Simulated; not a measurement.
Reaction (formal exchange of groups at a Ge–C bond): `[CH3][GeH2][C]#N` + `[BH2][GaH][O]CC` → `[BH2][GaH][GeH2][CH3]` + `CCOC#N`

Calculated with an electronic-structure code (gas phase, PBE0-D4/def2-TZVP geometries, no zero-point term in ΔE). CCSD(T)/CBS adds triple-zeta CCSD(T) − MP2 to the extrapolated MP2 energy (def2 sets, frozen cores). DFT in def2-TZVPP. B3LYP here is the variant with VWN-RPA as its local correlation; programs differ in this. For Ga, Ge outer-core shells are correlated without core-valence functions, which leaves a few kJ/mol of doubt a bond. Scalar relativity is left out up to krypton. Each species was taken in one conformer, which may not be the lowest.

| level | ΔE (kcal/mol) | difference from CCSD(T)/CBS |
| --- | --- | --- |
| r2SCAN-D4 | 26.0 | -5.8 |
| PBE0-D4 | 24.2 | -7.6 |
| B3LYP-D4 | 27.5 | -4.3 |
| ωB97X-V | 29.8 | -2.0 |
| ωB97M-V | 29.7 | -2.1 |
| PBE | 22.6 | -9.2 |
| r2SCAN | 26.0 | -5.8 |
| PBE0 | 24.3 | -7.5 |
| B3LYP | 27.5 | -4.3 |
| MP2/def2-TZVPP | 34.0 | 2.2 |
| SCS-MP2/def2-TZVPP | 34.9 | 3.1 |
| CCSD/def2-TZVPP | 32.6 | 0.8 |
| HF/def2-QZVPP | 33.6 | 1.8 |
| MP2/def2-QZVPP | 33.8 | 2.0 |
| HF/CBS(def2) | 33.6 | 1.8 |
| MP2/CBS(def2) | 33.4 | 1.6 |
| CCSD(T)/CBS | 31.8 | 0 |

Largest T1 diagnostic among the species: 0.014.

From PBE to PBE0 (25 % exact exchange), in def2-TZVPP and without D4, ΔE moves by +1.7 kcal/mol.

CCSD(T)/CBS has its own doubt, a few kJ/mol and more with outer-core shells, so smaller differences from it don't rank the levels.

Wall times of runs on species here (9 to 13 atoms): PBE0-D4/def2-TZVPP single point (4 runs), 1.3 to 7.5 s each on 2 threads, plus one NVIDIA H100 GPU for one of the runs; PBE0-D4/def2-TZVP vibrational analysis (3 runs), 64 s to 4.5 min each on 2 threads, plus one NVIDIA H100 GPU for one of the runs. They ran on AMD EPYC 7R13 or AMD EPYC 9R45 (where recorded). Some hosts and some GPUs were shared, and the program was a development build.
